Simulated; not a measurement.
Trial structure: NbF3Cl, start shape: square planar, trans Cl/F, F/F.

```xyz
5

Nb    -0.0872     0.0000     0.0000
Cl     2.4888     0.0000     0.0000
F     -0.0872     2.1402     0.0000
F     -2.2273     0.0000     0.0000
F     -0.0872    -2.1402     0.0000
```
Charge 0, spin multiplicity 2.

Question: Does this structure survive relaxation with PBE0-D3(BJ)/def2-TZVP with def2 ECPs, unrestricted as run, and what comes out?

Answer: After 6 energy evaluations the energy has fallen by 70.2 kcal/mol and the intended bonds are there, in a shape that is square planar, trans Cl/F, F/F. The end point (C2v): saddle of order 1 or more (145i, 37i cm⁻¹; values under 40i may be noise). The lowest imaginary mode moves mainly F3, F5, F4. The symmetry of the start probably held the run here.
Displaced along the imaginary mode, the structure relaxes by a further 22.1 kcal/mol and now the bonds are those of the previous point, in a shape that is four-coordinate with largest angles of 130° and 123° (now against before: sorted bond angles differing by up to 57°). The end point (Cs): minimum.

Final geometry:
```xyz
5

Nb    -0.0737     0.0000     0.0977
Cl     2.0433     0.0000    -0.7457
F     -0.1898     1.6812     0.8679
F     -1.5901     0.0000    -0.9771
F     -0.1898    -1.6812     0.8679
```

At the end point <S²> = 0.75. Spin–orbit coupling is left out, which matters for heavy atoms. The multiplicity was held at 2; other spin states were not compared, and one may lie lower. Bonds are judged by distance (1.2 times the sum of covalent radii, 1.32 for bridging hydrogen, 1.5 where pieces are held stiffly; atoms across a flat four-ring of two O, N, S or halogen bridges, and doubly bridged s-block atoms, are not joined).
